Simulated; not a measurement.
Program: an electronic-structure code.

input.yaml

```yaml
crystal:
  periodic: [false, false, false]
  atoms:
    - { symbol: Al, position_ang: [0.013994, -0.393735, 0.471652] }
    - { symbol: H, position_ang: [0.27237, -1.910658, 0.218576] }
    - { symbol: F, position_ang: [1.230531, 0.749824, 0.273258] }
    - { symbol: F, position_ang: [-1.546386, 0.237221, 0.376548] }
    - { symbol: O, position_ang: [-0.006779, -0.148044, 2.568233] }
    - { symbol: H, position_ang: [-0.47813, 0.664293, 2.788833] }
magnetization:
  spin_polarized: true
  initial_magnetization: 2
basis:
  gaussian: { orbitals: cc-pVDZ }
hamiltonian:
  xc: hf
neb:
  order_check: false
  images: 5
  f_tol: 0.03
  max_iterations: 8
  initial_path: linear
  final_atoms:
    - { symbol: Al, position_ang: [0.10943173, 0.92696593, 0.54553473] }
    - { symbol: H, position_ang: [0.61647314, -1.22186174, 1.80110242] }
    - { symbol: F, position_ang: [0.9513843, -0.15395723, -0.4585901] }
    - { symbol: F, position_ang: [-1.58244506, 0.79840694, 0.45863214] }
    - { symbol: O, position_ang: [0.14046002, -0.44135479, 2.07021748] }
    - { symbol: H, position_ang: [-0.74970413, -0.7092981, 2.28020334] }
```

Command:

```bash
$ dft run input.yaml --threads 1 --pin off --max-ram 2048MiB --backend cpu --events-out ev --progress --plain --runs-dir out
```

Problem. What does the program answer?

Solution. The program refused the input.

```
Error: a molecule whose nuclei and cores have a total charge of 41 cannot have a net charge of 0 together with 2 unpaired electrons
```

Cost: the run behind this (6 atoms in its input) lasted 0.03 s of wall time on one thread of Arm Neoverse V2. The host was shared with other jobs. The program was a development build.
